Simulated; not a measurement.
A made-up structure of C₂H₃Si₂ (charge -1), singlet:

```
7
angstrom
C -1.1703 -0.0630 -0.1594
Si -0.5582 -1.2468 1.0009
C 0.6549 0.0379 0.9845
Si 0.2735 0.6576 -0.4944
H -1.7966 -0.2812 -0.7550
H 1.4787 -0.1014 1.2959
H 1.1180 0.9969 -1.8725
```

It is relaxed with PBE-D4/def2-SVPD and then PBE0-D4/def2-TZVPD. Atoms count as bonded within 1.22 times the sum of their covalent radii (H–H: 0.88 Å). The end point is not checked to be a true minimum.

Task: Does its bonding change? (A judgement: the text doesn't fix the answer.)

Result: By the calculation: No: no bond forms or breaks.

Where it ends: The first stage lowers the energy by 5.16 eV in 9 steps. It ends as C₂H₃Si₂ ([CH]1[Si]2[CH][SiH]12), total charge -1:
C1  (-1.366, -0.073, -0.324)
Si2  (-0.517, -1.154, 0.927)
C3  (0.888, 0.051, 1.088)
Si4  (0.253, 0.609, -0.458)
H5  (-2.169, -0.288, -1.016)
H6  (1.874, -0.066, 1.517)
H7  (1.035, 0.921, -1.734)
(Å)

Labels in which every atom is bracketed show which atoms are joined, not bond orders.

For scale, one of the runs: PBE0-D4/def2-TZVPD relaxation, 187 basis functions, launched by `dft run in.yaml --threads 2 --pin off --events-out ev --progress --plain --max-ram 4352MiB`. The run took about 52 s on 2 CPU threads of an Arm Neoverse V1 (shared host).
